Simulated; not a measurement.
Results of a calculation; reference values are marked as such.
All-electron atom: Es29+ in [Xe] 4f14 5d2. Code: a radial shooting solver on a logarithmic mesh with Libxc functionals. Model: non-relativistic Kohn-Sham, LB94 model potential, spin-polarised, spherical densities, point nucleus; open shells are filled with parallel spins first (spin-orbit coupling, left out, can overturn this in heavy ions); relativity is left out, which matters for an element this heavy.

Normalised radial functions P(r) = r R(r), r in bohr:

r,5d up,5d down
0.000863,0.0000,0.0000
0.001124,0.0000,0.0000
0.001463,0.0001,0.0001
0.001905,0.0001,0.0001
0.002481,0.0003,0.0003
0.00323,0.0006,0.0006
0.004207,0.0012,0.0013
0.005477,0.0026,0.0026
0.007132,0.0055,0.0055
0.009213,0.0111,0.0111
0.012,0.0224,0.0225
0.01562,0.0439,0.0440
0.02034,0.0830,0.0833
0.02649,0.1498,0.1504
0.03449,0.2542,0.2553
0.04491,0.3972,0.3989
0.05848,0.5532,0.5556
0.07614,0.6504,0.6532
0.09915,0.5719,0.5743
0.1291,0.2179,0.2188
0.1681,-0.3589,-0.3605
0.2189,-0.8438,-0.8473
0.285,-0.7913,-0.7943
0.3712,-0.0365,-0.0364
0.4833,0.9793,0.9830
0.6293,1.4878,1.4889
0.8195,1.1842,1.1809
1.067,0.5344,0.5320
1.389,0.1255,0.1251
1.809,0.0131,0.0131

5d up: eigenvalue -854.72 eV, 2 radial nodes at r = 0.144, 0.375 bohr, <r> = 0.659 bohr, 90 % of the charge inside 0.931 bohr. 5d down (empty): eigenvalue -853.52 eV, 2 radial nodes at r = 0.144, 0.375 bohr, <r> = 0.658 bohr, 90 % of the charge inside 0.930 bohr.

Run time: the run behind this needed 0.28 s of wall time on one thread (processor not recorded).
